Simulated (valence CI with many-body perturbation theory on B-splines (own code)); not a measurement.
## Sensitivity of CI+MBPT for Te³⁺

Computed by configuration interaction combined with many-body perturbation theory (CI+MBPT): three valence electrons over a frozen Dirac-Fock core [Kr] 4d10, radial functions for each j: 6 s, 6 p, 5 d, 3 f, 1 g, with the one-electron correlation potential Σ1 (screened to all orders), the two-electron term Σ2, the three-electron term Σ3, Breit, model QED; selected single and double excitations, second order for the rest, scaled by the run's own slope (own B-spline code, finite nucleus).

Set against measurement, 6 paired levels are off by 348 cm⁻¹ on average, the worst by 517. These come from a selection out of Moore, Atomic Energy Levels, vol. III, NSRDS-NBS 35 (1971 reprint of NBS Circular 467, 1958), an old analysis. Levels without a partner in it may be off by more.

The reference run has the lowest level 5s2 5p 2P°_1/2 and an ionisation energy of 37.6246 eV. Its largest variational space holds 4068 state functions.

Names give the largest LS component (configuration and term), which can be under half, so a name can repeat, a term be missing and a line seem to break the LS rules; names also repeat where a configuration has a term twice.

Changed runs:
A. scale of Σ1 1 → 0
B. size limit of the variational space 10000 → 3000; second order for the rest on → off; scale of Σ1 1 → 1.1
C. Davidson tolerance 2e-05 → 0.001
D. highest l in the core sums 6 → 1 (bad on purpose)

Excitation energies of the reference run in cm⁻¹, and shifts in cm⁻¹:

```
                 Level  Reference        A        B     C        D
        5s2 5p 2P°_3/2       9222     -664      +69     0     -652
         5s 5p2 4P_1/2      69069    -2719     +272     0    -4286
         5s 5p2 4P_3/2      73367    -3065     +309     0    -4681
         5s 5p2 4P_5/2      77902    -3333     +336     0    -4841
         5s 5p2 2D_3/2      92624    -3735     +377     0    -3934
         5s 5p2 2D_5/2      94655    -3947     +400     0    -4231
         5s 5p2 2P_1/2     109819    -3548     +357  +0.1      -44
         5s 5p2 2S_1/2     119229    -4236     +427     0      -57
         5s 5p2 2P_3/2     120438    -4245     +435     0    +1203
         5s2 5d 2D_3/2     127944    -5409     +559     0    -2014
         5s2 5d 2D_5/2     128733    -5539     +572     0    -2422
         5s2 6s 2S_1/2     133879    -6614     +686     0    -4478
Ionisation energy (eV)    37.6246  -1.0988  +0.1129     0  -0.7464
```

Run times: 5 timed runs behind this needed 14 to 39 s of wall time each (median 38 s), on one thread of Intel Xeon 6975P-C (Granite Rapids). The hosts were shared with other jobs.
